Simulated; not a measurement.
Species: Hg. Configuration: [Xe] 4f14 5d10 6s1.75 6d0.25 (fractional occupations, a model configuration). Method: scalar-relativistic Kohn-Sham, PBE, spin-unpolarised, spherical densities, point nucleus; computed with a radial shooting solver on a logarithmic mesh with Libxc functionals.

Unscreened Slater integrals over Kohn-Sham orbitals (eV).

\begin{tabular}{lr}
integral & value \\ \hline
F0(6d,6d) & 1.0596 \\
F2(6d,6d) & 0.61740 \\
F4(6d,6d) & 0.42215 \\
F0(6d,6s) & 1.2997 \\
G2(6d,6s) & 0.0017560 \\
F0(6d,5d) & 1.3002 \\
F2(6d,5d) & 0.013016 \\
F4(6d,5d) & 0.0010020 \\
G0(6d,5d) & 0.00046870 \\
G2(6d,5d) & 0.00049378 \\
G4(6d,5d) & 0.00037309 \\
F0(6d,5p) & 1.3004 \\
F2(6d,5p) & 0.0063833 \\
G1(6d,5p) & 0.00071909 \\
G3(6d,5p) & 0.00046702 \\
F0(6s,6s) & 9.3058 \\
F0(6s,5d) & 11.158 \\
G2(6s,5d) & 2.5755 \\
F0(6s,5p) & 11.735 \\
G1(6s,5p) & 0.77053 \\
F0(5d,5d) & 16.591 \\
F2(5d,5d) & 8.4633 \\
F4(5d,5d) & 5.5656 \\
F0(5d,5p) & 19.183 \\
F2(5d,5p) & 9.3463 \\
G1(5d,5p) & 11.189 \\
G3(5d,5p) & 6.9099 \\
F0(5p,5p) & 23.547 \\
F2(5p,5p) & 12.679 \\
\end{tabular}

Derived for the open shells (J is the average intra-shell exchange parameter used in DFT+U). 6d: Racah B = F2/49 - 5 F4/441 = 0.007814 eV, C = 35 F4/441 = 0.03350 eV, C/B = 4.29, F4/F2 = 0.684, J = (F2 + F4)/14 = 0.07425 eV.

Timing: the run behind this took 0.59 s of wall time on one thread (processor not recorded).
